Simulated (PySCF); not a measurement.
In(F)(Cl)2(SH2) (Cl₂FH₂InS), SMILES S.[In]([Cl])([F])[Cl] (of its parts, which are bonded in the computed structure), neutral, multiplicity 1.

The structure is a stationary point at B3LYP-D3(BJ)/def2-SVP. The structure was generated by enumeration; whether it is a known compound was not checked. The def2 effective core potentials stand for the cores of In; spin–orbit coupling is left out.

All values below come from TDA-M06-2X/def2-SVPD (PySCF 2.14.0).

Vertical excitations. 

Computed lowest excited states:
| state | energy (eV) | λ (nm) | f | main pairs |
|---|---|---|---|---|
| S1 | 5.73 | 216 | 0.022 | HOMO−1→LUMO 84 % |
| S2 | 5.78 | 214 | 0.006 | HOMO−2→LUMO 87 % |
| S3 | 5.91 | 210 | 0.075 | HOMO→LUMO 48 %, HOMO−3→LUMO 38 % |
| S4 | 5.95 | 208 | 0.069 | HOMO−3→LUMO 52 %, HOMO→LUMO 34 % |
| S5 | 6.87 | 180 | 0.033 | HOMO→LUMO+3 32 %, HOMO→LUMO+1 18 %, HOMO−4→LUMO+3 18 %, HOMO−4→LUMO 8 % |
| S6 | 7.01 | 177 | 0.144 | HOMO−4→LUMO 61 % |
| S7 | 7.10 | 175 | 0.231 | HOMO−5→LUMO 67 % |
| S8 | 7.66 | 162 | 0.061 | HOMO→LUMO+1 34 %, HOMO−7→LUMO 20 %, HOMO→LUMO+3 14 %, HOMO−4→LUMO+1 7 % |
| S9 | 7.67 | 162 | 0.001 | HOMO−1→LUMO+2 79 % |
| S10 | 7.72 | 161 | 0.006 | HOMO−8→LUMO 55 %, HOMO−2→LUMO+2 18 % |
| T1 | 5.35 | 232 | 0 | HOMO−1→LUMO 87 % |
| T2 | 5.44 | 228 | 0 | HOMO−2→LUMO 81 % |
| T3 | 5.50 | 226 | 0 | HOMO→LUMO 59 %, HOMO−3→LUMO 26 % |
| T4 | 5.54 | 224 | 0 | HOMO−3→LUMO 59 %, HOMO→LUMO 20 % |
Triplets are in the Tamm–Dancoff approximation.
